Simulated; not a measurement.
Values are calculated unless marked as measured or tabulated.
Fractional charge and spin in the 6p shell of seaborgium: the spin-up occupation runs from 2 to 3 and the spin-down occupation from 2 to 3; the fullest corner is Sg3+, [Hg] 5f14 6d(up 1.5, down 1.5) 6p(up 3, down 3). Code: a radial shooting solver on a logarithmic mesh with Libxc functionals. Model: scalar-relativistic Kohn-Sham, BLYP, spin-polarised, spherical densities, finite nucleus; Fermi nuclear charge, rms radius of each element as measured or else 0.836 A^(1/3) + 0.57 fm. Energy (eV) above the fullest corner. The planes named below are the two flat planes that join the four corners, with an edge along up + down = one added electron.

down \ up        2     2.25      2.5    2.75       3
2          164.644  140.768  117.827  95.812  74.712
2.25       140.768  117.876   95.909  74.856  54.709
2.5        117.827   95.909   74.904  54.803  35.596
2.75        95.812   74.856   54.803  35.643  17.364
3           74.712   54.709   35.596  17.364   0.000

Corners above the fullest one (they belong to Sg4+ and the next ion): (up 3, down 2) 74.712 eV, (up 2, down 3) 74.712 eV, (up 2, down 2) 164.64 eV. With half an added electron in each spin the energy lies 0.192 eV from the planes, and with half an added electron in spin up alone -1.851 eV. The planes are only a guide here: the flat-plane condition holds for ground states with one frontier orbital, while this shell lies below other occupied shells, so the corners above the fullest one are inner-hole states and not the ground states of those ions.

Time and hardware: 15 timed runs behind this took 0.63 to 0.69 s of wall time each (median 0.66 s), on one thread (processor not recorded).
